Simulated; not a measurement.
Input (CCSDT/def2-SVP):

Input:
```yaml
crystal:
  periodic: [false, false, false]
  atoms:
    - {symbol: Li, position_ang: [-1.09905452, -0.98031635, -0.42148302]}
    - {symbol: O, position_ang: [0.35055651, 0.32100927, 0.03179574]}
    - {symbol: H, position_ang: [0.49271153, 0.37287484, 1.01008312]}
basis:
  gaussian:
    orbitals: def2-SVP
magnetization: {spin_polarized: true, initial_magnetization: 2}
correlation: {method: ccsdt, electrons: outside_noble_gas}
```

End of the output:

```
cycle   6  -4.60677230 eV  change   -1.9e-3 eV  update   1.4e-3
cycle   7  -4.60705172 eV  change   -2.8e-4 eV  update   9.5e-4
cycle   8  -4.60699962 eV  change    5.2e-5 eV  update   7.3e-4
cycle   9  -4.60723258 eV  change   -2.3e-4 eV  update   4.6e-4
cycle  10  -4.60718921 eV  change    4.3e-5 eV  update   2.5e-4
cycle  11  -4.60738321 eV  change   -1.9e-4 eV  update   1.5e-4
cycle  12  -4.60735623 eV  change    2.7e-5 eV  update   7.5e-5
cycle  13  -4.60731319 eV  change    4.3e-5 eV  update   3.6e-5
cycle  14  -4.60729710 eV  change    1.6e-5 eV  update   1.9e-5
cycle  15  -4.60730000 eV  change   -2.9e-6 eV  update   1.0e-5
cycle  16  -4.60730206 eV  change   -2.1e-6 eV  update   5.6e-6
cycle  17  -4.60730474 eV  change   -2.7e-6 eV  update   3.0e-6
cycle  18  -4.60730552 eV  change   -7.8e-7 eV  update   1.6e-6
cycle  19  -4.60730544 eV  change    8.3e-8 eV  update   9.0e-7
Total energy: -2256.62391772 eV, -82.9293993817 hartree
```
